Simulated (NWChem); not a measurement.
CH4AlCl3O; SMILES of its parts CO.[Cl][Al]([Cl])[Cl]

```xyz
10

Al    -0.0088     0.2061    -0.1999
Cl     1.9521    -0.4318    -0.6816
Cl    -0.1978     2.1554     0.6157
Cl    -1.5433    -0.5363    -1.4404
C      0.0242    -2.0678     1.7572
O     -0.3117    -0.7042     1.4752
H      1.1144    -2.1909     1.8169
H     -0.3725    -2.6632     0.9263
H     -0.4645    -2.3750     2.6907
H     -0.1821    -0.1093     2.2288
```
Atoms are numbered in this order, from 1.

Results from NWChem. Pople sets run with spherical d functions. STO-3G and 3-21G are far too small for this property and stand as cheap habits. Geometry: optimised at PBE0/def2-SVP. GIAO values for the isolated, static molecule; σ is the absolute isotropic shielding, δ = σ(reference) − σ with the isolated reference molecule computed at the same levels (13C: tetramethylsilane, 1H: tetramethylsilane, 17O: water).

| level | σ Al1 (ppm) | σ Cl3 (ppm) | σ Cl4 (ppm) | δ C5 (ppm) | δ O6 (ppm) | δ H7 (rotor mean) (ppm) | δ H10 (ppm) |
|---|---|---|---|---|---|---|---|
| B3LYP/6-311G** | 445.3 | 939.9 | 949.0 | 54.5 | 45.5 | 3.87 | 2.20 |
| B3LYP/6-31G* | 507.6 | 968.6 | 979.5 | 50.1 | 28.9 | 3.71 | 1.64 |
| Hartree-Fock/STO-3G | 531.5 | 1213.6 | 1218.8 | 53.4 | -54.2 | 3.34 | 0.98 |
| LDA (Slater exchange, VWN5)/pcSseg-1 | ___ | ___ | ___ | ___ | ___ | 3.88 | ___ |

Question: Complete the blanks.

Answer: 
- LDA (Slater exchange, VWN5)/pcSseg-1, σ Al1 (ppm): 422.6
- LDA (Slater exchange, VWN5)/pcSseg-1, σ Cl3 (ppm): 908.3
- LDA (Slater exchange, VWN5)/pcSseg-1, σ Cl4 (ppm): 919.7
- LDA (Slater exchange, VWN5)/pcSseg-1, δ C5 (ppm): 56.2
- LDA (Slater exchange, VWN5)/pcSseg-1, δ O6 (ppm): 50.5
- LDA (Slater exchange, VWN5)/pcSseg-1, δ H10 (ppm): 2.04
